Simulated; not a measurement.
Reactions of H8OSi3 (`O[SiH]([SiH3])[SiH3]`).

Calculated with an electronic-structure code (gas phase, PBE0-D4/def2-TZVP geometries, no zero-point term in ΔE). CCSD(T)/CBS adds triple-zeta CCSD(T) − MP2 to the extrapolated MP2 energy (def2 sets, frozen cores). This one scheme is used for every species, atoms too. For atomizations the MP2-based limit and the directly extrapolated one differ by several kJ/mol either way, and by 10 to 25 for some Ge, Se and Sn compounds, so smaller differences from it don't rank the levels. Open shells (•) are unrestricted, without spin–orbit coupling. Spin–orbit coupling would lower the free atoms: a little for O, Si. One conformer a species, not always the lowest.

Question: Order these by ΔE at CCSD(T)/CBS, lowest first. (Best estimate.)
A. `O[SiH]([SiH3])[SiH3]` → `[SiH3]`• + `O[SiH][SiH3]`•
B. `O[SiH]([SiH3])[SiH3]` + `O[SiH3]` → `O[SiH]([SiH3])O[SiH3]` + SiH₄
C. `O[SiH]([SiH3])[SiH3]` + `C=O` → `O=C[SiH]([SiH3])[SiH3]` + H₂O
D. `O[SiH]([SiH3])[SiH3]` + BH₃ → `B[SiH]([SiH3])[SiH3]` + H₂O
E. `O[SiH]([SiH3])[SiH3]` + NH₃ → `N[SiH]([SiH3])[SiH3]` + H₂O
F. `O[SiH]([SiH3])[SiH3]` + `F[C](F)F`• → `O[Si]([SiH3])[SiH3]`• + `FC(F)F`
G. `O[SiH]([SiH3])[SiH3]` → 8 H• + O• + 3 Si•

Answer: B (-1.32 eV), F (-1.00 eV), E (+0.37 eV), D (+0.70 eV), C (+0.84 eV), A (+3.34 eV), G (+38.36 eV).

Largest T1 diagnostic: 0.016, for `O[Si]([SiH3])[SiH3]`•.

Wall-clock times of runs on species here: PBE0-D4/def2-TZVP vibrational analysis (15 runs), 0.8 s to 3.5 min each. They ran on 2 to 4 threads of various AMD EPYC, Arm Neoverse and Intel Xeon processors (where recorded), plus one NVIDIA H100 GPU for one of the runs. Some shared hosts and GPUs; development build.
